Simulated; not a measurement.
Values are calculated unless marked as measured or tabulated.
All-electron atom: Er57+ in [Ne] 3s1.

Level of theory: Dirac Kohn-Sham, B86b exchange with PBE correlation, spin-unpolarised, spherical densities, finite nucleus; Fermi nuclear charge, rms radius 5.2516 fm (a radial shooting solver on a logarithmic mesh with Libxc functionals).

Energy parts (eV):
total: -255885.35
kinetic: 289210.63
electron-nucleus: -563177.25
Hartree: 21568.45
exchange-correlation: -3487.18

Orbitals (lengths in bohr, moments of r in powers of bohr; r(max) is where P^2 peaks):
1s1/2: occ. 2; eigenvalue (eV) -61932.87; r(max) 0.01285
2s1/2: occ. 2; eigenvalue (eV) -13976.81; r(max) 0.07280
2p1/2: occ. 2; eigenvalue (eV) -13589.31; r(max) 0.05457
2p3/2: occ. 4; eigenvalue (eV) -12638.53; r(max) 0.06064
3s1/2: occ. 1; eigenvalue (eV) -5772.775; r(max) 0.1937

The highest occupied level is 3s1/2 at -5772.8 eV. The electron density at the nucleus is 8.618e+05 e/bohr^3.

Timing: the run behind this took 0.06 s of wall time on one thread (processor not recorded).
